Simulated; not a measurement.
Reactions of CH5FOSeSi (`C[Se][SiH](O)F`).

Calculated with an electronic-structure code (gas phase, PBE0-D4/def2-TZVP geometries, no zero-point term in ΔE). CCSD(T)/CBS adds triple-zeta CCSD(T) − MP2 to the extrapolated MP2 energy (def2 sets, frozen cores). This one scheme is used for every species. Functionals use def2-TZVPP. Open shells (•) are unrestricted, without spin–orbit coupling. For Se outer-core shells are correlated without core-valence functions, which leaves a few kJ/mol of doubt a bond. Scalar relativity is left out up to krypton. Each species was taken in one conformer, which may not be the lowest.

| reaction | PBE-D4 (kJ/mol) | ωB97X-V (kJ/mol) | ωB97M-V (kJ/mol) | CCSD(T)/CBS(def2) (kJ/mol) |
| --- | --- | --- | --- | --- |
| `C[Se][SiH](O)F` + CH₄ → `C[Se]C` + `O[SiH2]F` | 121 | 114 | 117 | 116 |
| `C[Se][SiH](O)F` → `OC(F)([SiH3])[SeH]` | 440 | 459 | 466 | 480 |
| `C[Se][SiH](O)F` + `OCF` → `C[Se]C(O)F` + `O[SiH2]F` | 112 | 110 | 111 | 114 |
| `C[Se][SiH](O)F` + PH₃ → `C[Se]P` + `O[SiH2]F` | 48 | 49 | 50 | 48 |
| `C[Se][SiH](O)F` + H₂ → `O[SiH2]F` + `C[SeH]` | 57 | 45 | 48 | 50 |
| `C[Se][SiH](O)F` + H₂ → `O[SiH](F)[SeH]` + CH₄ | -71 | -76 | -77 | -74 |
| `C[Se][SiH](O)F` + `[F][AlH2]` → `C[Se][AlH][F]` + `O[SiH2]F` | -46 | -48 | -48 | -52 |
| `C[Se][SiH](O)F` + CH₃SH → `CS[SiH](O)F` + `C[SeH]` | 1 | -1 | -1 | 1 |
| `C[Se][SiH](O)F` → `[OH]`• + `C[Se][SiH]F`• | 540 | 558 | 564 | 568 |
| `C[Se][SiH](O)F` + `C=N` → `C=N[SiH](O)F` + `C[SeH]` | 21 | 11 | 11 | 14 |

Largest T1 diagnostic: 0.013, for `C[Se][SiH]F`•.

Wall times of runs on species here (2 to 10 atoms): PBE-D4/def2-TZVPP single point (20 runs), 0.1 to 6 s each; B97M-V/def2-TZVPP single point (17 runs), 0.15 to 18 s each; PBE0-D4/def2-TZVP relaxation (20 runs), 0.15 s to 6.6 min each; PBE0-D4/def2-TZVP vibrational analysis (17 runs), 0.15 s to 5.1 min each. They ran on 2 to 4 threads of various AMD EPYC, Arm Neoverse and Intel Xeon processors (where recorded). Some hosts were shared, so the times are rough. The program was a development build.
